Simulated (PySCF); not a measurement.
Ligand exchange on a metal centre used in film growth or etching (Ti F-CH3). Gas-phase values, no solvent. One relaxed conformer stands for each flexible species; it need not be the lowest.

The charge on the central atom (Mulliken) from two functionals at the same geometries (BP86-D3(BJ)/def2-SVP), both in PySCF: PBE-D3(BJ)/def2-TZVP and TPSSh-D3(BJ)/def2-TZVP. 

| species | PBE-D3(BJ)/def2-TZVP (e) | TPSSh-D3(BJ)/def2-TZVP (e) |
|---|---|---|
| 0 of 4 F replaced by CH3 ([Ti(F)4]) | 1.48 | 1.66 |
| 1 of 4 F replaced by CH3 | 1.34 | 1.47 |
| 2 of 4 F replaced by CH3 ([Ti(F)2(CH3)2]) | 1.26 | 1.35 |
| 3 of 4 F replaced by CH3 ([Ti(F)(CH3)3]) | 1.20 | 1.24 |
| 4 of 4 F replaced by CH3 ([Ti(CH3)4]) | 1.18 | 1.19 |

Over these rows, drawn at random from the members with no instability flagged (it was tested for open shells, ions and some series alone), PBE minus TPSSh-D3(BJ): mean -0.09 e, from -0.18 e to 0.00 e.
